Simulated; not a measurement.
Reactions of C₂H₂BFSe, SMILES `C#C[Se]BF`.

Program: an electronic-structure code. Geometries: PBE0-D4/def2-TZVP. ΔE: electronic, gas phase. CCSD(T)/CBS is the MP2 limit (def2-TZVPP, def2-QZVPP) plus CCSD(T) − MP2 in def2-TZVPP, frozen cores. This one scheme is used for every species. For Se outer-core shells are correlated without core-valence functions, which leaves a few kJ/mol of doubt a bond. Scalar relativity is left out up to krypton. One conformer a species, not always the lowest.

**Question.** Order these by ΔE at CCSD(T)/CBS, lowest first. (An estimate is asked.)
A. `C#C[Se]BF` + `CC(N)=O` → `C#CNC(C)=O` + `FB[SeH]`
B. `C#C[Se]BF` + `O[SiH2][SiH3]` → `FBO[SiH2][SiH3]` + `C#C[SeH]`
C. `C#C[Se]BF` + `[SiH3]S` → `FB[SiH2]S` + `C#C[SeH]`
D. `C#C[Se]BF` + `C[SeH]` → `C#C[Se]C` + `FB[SeH]`
E. `C#C[Se]BF` + `N=C=O` → `O=C=NBF` + `C#C[SeH]`

**Answer.** B (-81.9 kJ/mol), E (-42.2 kJ/mol), D (-14.9 kJ/mol), A (+25.2 kJ/mol), C (+101.1 kJ/mol).

Largest T1 diagnostic: 0.018, for `N=C=O`.

Wall-clock times of runs on species here: PBE0-D4/def2-TZVP vibrational analysis (11 runs), 16 s to 2.8 min each. They ran on 2 to 4 threads of various AMD EPYC, Arm Neoverse and Intel Xeon processors (where recorded). Some shared hosts; development build.
